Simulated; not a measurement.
```yaml
crystal:
  periodic: [false, false, false]
  atoms:
    - {symbol: Cd, position_ang: [-1.051618, -2.624893, 0.953660]}
    - {symbol: Se, position_ang: [1.023840, -3.679214, 0.168149]}
    - {symbol: Cd, position_ang: [2.282424, -1.695420, 0.882463]}
    - {symbol: Se, position_ang: [3.473382, 0.332187, 1.587727]}
    - {symbol: Cd, position_ang: [2.529514, 1.562580, -0.318350]}
    - {symbol: Se, position_ang: [1.662671, 2.799561, -2.251849]}
    - {symbol: Cd, position_ang: [-0.696955, 2.418298, -1.679330]}
    - {symbol: Se, position_ang: [-3.118257, 2.192948, -1.335543]}
    - {symbol: Cd, position_ang: [-2.999699, 0.276099, 0.193829]}
    - {symbol: Se, position_ang: [-3.105302, -1.582156, 1.799243]}
basis:
  gaussian: {orbitals: def2-TZVP}
total_charge: 1
magnetization: {spin_polarized: true, initial_magnetization: 1}
hamiltonian: {xc: pbe0, dispersion: d4}
scf: {omitted_lower_state_checks: [starts]}
output: {orbitals: {seedname: orbitals}}
```

```sh
$ dft run in.yaml --threads 4 --pin off --events-out ev --progress --plain --max-ram 6963MiB
```

Question: Does this run fit into the memory that it is given?

Answer: No. It has 440 basis functions, and the program plans for 10 GiB where 7 GiB are given.

Cost: the PBE0-D4/def2-TZVP single point behind this (10 atoms in its input) lasted 3.5 s of wall time on 4 threads of Intel Xeon 6975P-C. The host was shared, so the time is rough. The program was a development build.
